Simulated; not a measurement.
Isolated molecules relaxed with PBE0-D4/def2-TZVP; ΔE leaves out vibrations. CCSD(T)/CBS is the MP2 limit (def2-TZVPP, def2-QZVPP) plus CCSD(T) − MP2 in def2-TZVPP, frozen cores. For Ge outer-core shells are correlated without core-valence functions, which leaves a few kJ/mol of doubt a bond. Scalar relativity is left out up to krypton.

Reaction (redistribution): `B[CH](C)[GeH3]` + `C=C(F)[SiH3]` → `C=[C]([SiH3])[GeH3]` + `BC(C)F`

```csv
species,CCSD(T)/CBS(def2) energy (Eh)
`B[CH](C)[GeH3]`,-2182.40509
`C=C(F)[SiH3]`,-467.94240
`C=[C]([SiH3])[GeH3]`,-2446.07081
`BC(C)F`,-204.26990
```

Q: Work out ΔE.

A: ΔE = (-2446.07081) + (-204.26990) − (-2182.40509) − (-467.94240) = 0.00678 Eh = +17.8 kJ/mol.

Largest T1 diagnostic among the species: 0.013.

From PBE to PBE0 (25 % exact exchange), in def2-TZVPP and without D4, ΔE moves by −5.8 kJ/mol. In def2-TZVPP, CCSD(T) changes the Hartree–Fock value by +23.5 kJ/mol (the triples alone add +3.6 kJ/mol) and MP2 changes it by +25.3 kJ/mol.

Wall-clock times of runs on species here (9 to 13 atoms): PBE0-D4/def2-TZVPP single point (4 runs), 2.1 to 3.7 s each; CCSD(T)/def2-TZVPP single point (4 runs), 56 s to 4.3 min each. They ran on 2 to 4 threads of Arm Neoverse V1 or Arm Neoverse V2. The hosts were shared with other jobs. The program was a development build.
